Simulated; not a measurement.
The numbers below are computed, except where a source is named.
All-electron atom: Ca III in [Ne] 3s2 3p5 3d1 (not the ground configuration).

Code: a radial shooting solver on a logarithmic mesh with Libxc functionals. Model: Dirac Kohn-Sham, PBE, spin-unpolarised, spherical densities, point nucleus; open shells fill j = l - 1/2 first.

Energy parts (eV):
total: -18467.396
kinetic: 18613.669
electron-nucleus: -43568.653
Hartree: 7453.672
exchange-correlation: -966.084

Orbitals (lengths in bohr, moments of r in powers of bohr):
| orbital | occ. | eigenvalue (eV) | <r> | <r^2> | <r^4> | small-component weight |
|---|---|---|---|---|---|---|
| 1s1/2 | 2 | -3969.493 | 0.07684 | 0.007941 | 0.0001625 | 5.11e-03 |
| 2s1/2 | 2 | -433.1322 | 0.3639 | 0.1569 | 0.04369 | 8.58e-04 |
| 2p1/2 | 2 | -356.1567 | 0.3256 | 0.1313 | 0.03599 | 8.37e-04 |
| 2p3/2 | 4 | -352.4582 | 0.3282 | 0.1332 | 0.03695 | 8.29e-04 |
| 3s1/2 | 2 | -64.1949 | 1.144 | 1.507 | 3.660 | 1.69e-04 |
| 3p1/2 | 2 | -45.1683 | 1.239 | 1.803 | 5.616 | 1.43e-04 |
| 3p3/2 | 3 | -44.7690 | 1.247 | 1.824 | 5.746 | 1.42e-04 |
| 3d3/2 | 1 | -17.3765 | 1.672 | 3.518 | 27.21 | 7.72e-05 |
| 3d5/2 | 0 | -17.3503 | 1.675 | 3.529 | 27.36 | 7.70e-05 |

The highest occupied level is 3d3/2 at -17.377 eV. Summed over all electrons, <r^2> = 16.74 bohr^2, which gives a Langevin (diamagnetic) susceptibility term of -13.3 x 10^-6 cm^3/mol. The density falls to 0.001 e/bohr^3 at r = 3.20 bohr.

Run time: the run behind this took 0.07 s of wall time on one thread (processor not recorded).
